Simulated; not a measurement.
Ionisation ladder of beryllium, from Be to Be3+. Each ion is in the ground configuration listed by NIST, and IE = E(next ion) - E(this ion), with E = 0 for the bare nucleus. All-electron calculation, non-relativistic Kohn-Sham, PBE, spin-polarised, spherical densities, point nucleus; open shells are filled with parallel spins first. Program: a radial shooting solver on a logarithmic mesh with Libxc functionals.

Be: configuration [He] 2s2; E (hartree) -14.62995; IE, Delta-SCF (eV) 8.997; -e(HOMO) (eV) 5.609; HOMO 2s; <r> HOMO (bohr) 2.60; IE, NIST (eV) 9.323; kind exp.; error (eV) -0.326
Be+: configuration [He] 2s1; E (hartree) -14.29932; IE, Delta-SCF (eV) 18.497; -e(HOMO) (eV) 14.472; HOMO 2s up; <r> HOMO (bohr) 2.25; IE, NIST (eV) 18.211; kind exp.; error (eV) +0.286
Be2+: configuration [He]; E (hartree) -13.61957; IE, Delta-SCF (eV) 153.44; -e(HOMO) (eV) 132.26; HOMO 1s; <r> HOMO (bohr) 0.418; IE, NIST (eV) 153.90; kind theory; error (eV) -0.5
Be3+: configuration 1s1; E (hartree) -7.98075; IE, Delta-SCF (eV) 217.17; -e(HOMO) (eV) 192.52; HOMO 1s up; <r> HOMO (bohr) 0.378; IE, NIST (eV) 217.72; kind theory; error (eV) -0.6

Reference values: NIST Atomic Spectra Database (exp. = measured, semi-emp. = semi-empirical, theory = theoretical value adopted there). The ionisation energy per charge of the ion left behind rises most, in proportion, at Be2+ ([He]), from 9.248 to 51.147 eV.

Cost: 4 timed runs behind this took 0.02 to 2.3 s of wall time each, on one thread (processor not recorded).
